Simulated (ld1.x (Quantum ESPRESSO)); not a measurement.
**Cr (Z = 24) PAW: all-electron and pseudo phase curves**

```json
{
  "Element": "Cr",
  "Generator": "ld1.x (Quantum ESPRESSO) 7.5",
  "Type": "PAW",
  "Functional": "PBE",
  "Relativity": "scalar-relativistic",
  "Frozen core": "[Ne]",
  "Valence charge": "14",
  "Reference configuration": "3s2 3p6 3d5 4s0.75 4p0 (charge +0.25)",
  "Partial waves": "3s (bound): rcut 1.65, rcutus 1.85 bohr; 4s (bound): rcut 1.65, rcutus 1.85 bohr; 3p (bound): rcut 1.65, rcutus 2.10 bohr; 4p (bound, empty): rcut 1.65, rcutus 2.10 bohr; 3d (bound): rcut 1.85, rcutus 2.00 bohr; 3d channel at 2.55 Ry: rcut 1.85, rcutus 2.00 bohr",
  "Local potential": "all-electron potential smoothed inside 1.75 bohr (lloc = -1)",
  "Core correction": "a·sin(br)/r model core, default radius (core density twice the valence density)",
  "Augmentation charge": "BESSEL, radius 1.20 bohr"
}
```

The phase is arctan(r·u′/u) with u = r·R(r), unwrapped; energies in Ry, scanned from -8 to 5 Ry. A pole is an energy at which the radial function vanishes at the test radius. The pseudo phase is shifted by a multiple of π to meet the all-electron one at the reference energy, and phase errors are pseudo minus all-electron; the curves can meet again beyond the range given. Levels narrower than the energy grid can be missing from the lists of poles.

**Question.** For each channel, where are the poles, and over which energies does the pseudopotential scatter like the atom?

**Answer.**

| channel | radius (bohr) | reference energy (Ry) | poles, all-electron | poles, pseudo | unbroken range about the reference energy with phases within 0.05 rad | phase error 1 Ry above the reference energy (rad) |
| --- | --- | --- | --- | --- | --- | --- |
| s | 2.29 | -0.40 | -5.51, 3.41 | -5.51, 1.67 | below -0.3 | -0.315 |
| p | 2.29 | -0.16 | -3.37, 4.52 | -3.37, 4.01 | below 4.1 | +0.028 |
| d | 2.29 | -0.33 | 0.05 | 0.06 | the whole range | +0.008 |

The ghost test of this file was not conclusive. Its overlap operator is not positive definite in a basis up to 400 Ry (lowest eigenvalue s -913.17), so the file is unfit for use: the generalised eigenproblem breaks down once the basis is large enough, and its test numbers describe a broken file.

Phases in the p channel:

```
E (Ry)  all-electron  pseudo
 -8.00         1.407   1.410
 -7.52         1.401   1.404
 -7.04         1.394   1.397
 -6.56         1.386   1.389
 -6.08         1.377   1.380
 -5.60         1.365   1.369
 -5.12         1.351   1.354
 -4.64         1.330   1.333
 -4.16         1.290   1.294
 -3.68         1.070   1.077
 -3.20        -1.696  -1.694
 -2.72        -1.788  -1.785
 -2.24        -1.833  -1.830
 -1.76        -1.876  -1.873
 -1.28        -1.928  -1.927
 -0.80        -2.002  -2.002
 -0.32        -2.120  -2.120
  0.16        -2.338  -2.337
  0.64        -2.797  -2.783
  1.12        -3.558  -3.514
  1.60        -4.102  -4.059
  2.08        -4.359  -4.324
  2.56        -4.494  -4.466
  3.04        -4.576  -4.557
  3.52        -4.633  -4.627
  4.00        -4.675  -4.710
  4.48        -4.710  -5.256
  4.96        -4.740  -7.677
```

Run time: the run behind this took 2.6 s (wall time) on one thread (processor not recorded).
